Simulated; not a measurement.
The gradient vanishes at this geometry of Ge2F2 (point group C2h).

```xyz
4

Ge     0.5639     0.0000    -1.0323
Ge    -0.5639     0.0000     1.0323
F     -0.3659     0.0000    -2.5057
F      0.3659     0.0000     2.5057
```
Charge 0, spin multiplicity 1.

### Question
Is this stationary point a minimum or a saddle point for PBE0-D3(BJ)/def2-TZVP, restricted? Give the evidence from the Hessian.

### Answer
First-order saddle, 61i cm⁻¹. Modes (cm⁻¹): 61i, 61, 133, 252, 680, 693. The lowest imaginary mode moves mainly F4, F3. Stepping along it and relaxing lowers the energy by 93.1 kJ/mol: the atoms rearrange to a network that is three-dimensional, 5 bonds (2 F with 2 neighbours, 2 Ge with 3 neighbours), and the point group is then C2v (minimum). The finite-difference Hessian keeps the D3 coordination weights fixed.
